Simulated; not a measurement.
CH$_{6}$SSi$_{2}$, SMILES `S[SiH]1C[SiH2]1`. The species carries charge 0 and has multiplicity 1.

```csv
atom,x (Å),y (Å),z (Å)
S1,1.103,0.534,-2.279
Si2,0.459,-0.600,-0.600
C3,-1.026,0.052,0.373
Si4,0.526,0.366,1.424
H5,0.121,0.120,-3.101
H6,0.500,-2.068,-0.797
H7,-1.735,-0.686,0.744
H8,-1.534,0.930,-0.022
H9,0.933,1.780,1.590
H10,0.652,-0.428,2.669
```

Question: What are the harmonic wavenumbers in cm⁻¹ at PBE0-D4/def2-TZVP (finite differences of forces, unscaled)? (An estimate is asked.)

Answer: The calculation gave: 102, 157, 213, 367, 429, 447, 498, 541, 611, 646, 666, 735, 787, 800, 874, 901, 917, 1354, 2231, 2237, 2260, 2688, 3113, 3192.

Question: Is this a minimum?

Answer: Yes, all 24 modes are real.

Question: Give the ideal-gas thermochemistry at 298.15 K and 1 bar (rigid rotor, harmonic oscillator; point group C1, symmetry number 1).

Answer: Zero-point energy 160.1 kJ/mol; H(298) − E = 180.7 kJ/mol; entropy 339.9 J/(mol·K), of which translation 167.1, rotation 113.0, vibration 59.9; G(298) − E = 79.4 kJ/mol.

Question: And at 400, 500, 600, 800 and 1000 K?

Answer: 
| T (K) | H − E (kJ/mol) | S (J/mol/K) | G − E (kJ/mol) |
| --- | --- | --- | --- |
| 400 | 193.3 | 376.2 | 42.8 |
| 500 | 207.5 | 407.7 | 3.6 |
| 600 | 223.0 | 435.9 | -38.6 |
| 800 | 256.8 | 484.5 | -130.8 |
| 1000 | 293.5 | 525.4 | -231.9 |

Wall-clock times of runs on this molecule (10 atoms): PBE0-D4/def2-TZVP relaxation, 40 s; PBE0-D4/def2-TZVP vibrational analysis, 2.7 min. They ran on 2 threads of AMD EPYC 7B13. The hosts were shared, so the times are rough. The program was a development build.
